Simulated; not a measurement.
Results of a calculation; reference values are marked as such.
Neutral francium inside a hard spherical wall (all orbitals vanish at R), configuration held at [Rn] 7s1 and not refilled when levels cross. Level of theory: scalar-relativistic Kohn-Sham, PBEsol, spin-unpolarised, spherical densities, finite nucleus; Fermi nuclear charge, rms radius 5.6951 fm (a radial shooting solver on a logarithmic mesh with Libxc functionals). Eigenvalues in eV, with the zero of energy where the potential of the charges vanishes at infinity; a dash marks a level that is unbound or too diffuse for the functional's potential to be trusted. A positive occupied level is held by the wall or, in an anion where self-interaction has pushed it up, behind a barrier. The pressure on the wall is -dE/dV.

[
 {"R (bohr)": "free", "E (hartree)": "-24242.2336", "kinetic (hartree)": "27882.424", "e(5d)": "-57.631", "e(6s)": "-28.495", "e(6p)": "-12.250", "e(7s)": "-2.168", "e(7p, empty)": "-0.582", "e(6d, empty)": "-", "pressure (GPa)": "0"},
 {"R (bohr)": "20", "E (hartree)": "-24242.2336", "kinetic (hartree)": "27882.424", "e(5d)": "-57.630", "e(6s)": "-28.494", "e(6p)": "-12.250", "e(7s)": "-2.168", "e(7p, empty)": "-0.569", "e(6d, empty)": "-0.195", "pressure (GPa)": "< 0.0001"},
 {"R (bohr)": "12", "E (hartree)": "-24242.2318", "kinetic (hartree)": "27882.438", "e(5d)": "-57.492", "e(6s)": "-28.356", "e(6p)": "-12.117", "e(7s)": "-2.048", "e(7p, empty)": "-0.141", "e(6d, empty)": "0.063", "pressure (GPa)": "0.0208"},
 {"R (bohr)": "10", "E (hartree)": "-24242.2263", "kinetic (hartree)": "27882.470", "e(5d)": "-57.264", "e(6s)": "-28.131", "e(6p)": "-11.901", "e(7s)": "-1.786", "e(7p, empty)": "0.512", "e(6d, empty)": "0.407", "pressure (GPa)": "0.116"},
 {"R (bohr)": "8", "E (hartree)": "-24242.2048", "kinetic (hartree)": "27882.569", "e(5d)": "-56.764", "e(6s)": "-27.644", "e(6p)": "-11.445", "e(7s)": "-0.953", "e(7p, empty)": "2.271", "e(6d, empty)": "1.212", "pressure (GPa)": "0.743"},
 {"R (bohr)": "5", "E (hartree)": "-24241.8864", "kinetic (hartree)": "27883.994", "e(5d)": "-53.370", "e(6s)": "-24.690", "e(6p)": "-8.652", "e(7s)": "7.431", "e(7p, empty)": "15.992", "e(6d, empty)": "6.655", "pressure (GPa)": "34.2"},
 {"R (bohr)": "4", "E (hartree)": "-24241.1116", "kinetic (hartree)": "27887.385", "e(5d)": "-48.083", "e(6s)": "-20.407", "e(6p)": "-3.975", "e(7s)": "21.876", "e(7p, empty)": "35.795", "e(6d, empty)": "14.792", "pressure (GPa)": "213"},
 {"R (bohr)": "3", "E (hartree)": "-24237.4575", "kinetic (hartree)": "27901.694", "e(5d)": "-34.048", "e(6s)": "-7.434", "e(6p)": "12.450", "e(7s)": "69.755", "e(7p, empty)": "94.653", "e(6d, empty)": "40.951", "pressure (GPa)": "2000"},
 {"R (bohr)": "2.5", "E (hartree)": "-24230.8968", "kinetic (hartree)": "27925.667", "e(5d)": "-18.620", "e(6s)": "11.206", "e(6p)": "36.965", "e(7s)": "134.31", "e(7p, empty)": "169.62", "e(6d, empty)": "76.843", "pressure (GPa)": "7880"}
]

Run times: 9 timed runs behind this took 0.14 to 0.16 s of wall time each (median 0.15 s), on one thread (processor not recorded).
